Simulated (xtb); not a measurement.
The xtb input:
```
$ xtb mol.xyz --gfn 2 --chrg 1 --opt vtight --json

# file mol.xyz
4

Cl    -1.71156213    -0.85040177     0.00388026
Si     0.00162656     0.09322240     0.00516387
Cl     1.72419615    -0.83504349    -0.01657969
H     -0.04824943     1.53481108    -0.01962042
```

Question: What does this run give for the total energy at the end of the optimisation, HOMO-LUMO gap?

Answer: 
```json
{
  "total_energy_at_the_end_of_the_optimisation": "-10.9698 Eh",
  "HOMO-LUMO gap": "4.45 eV"
}
```
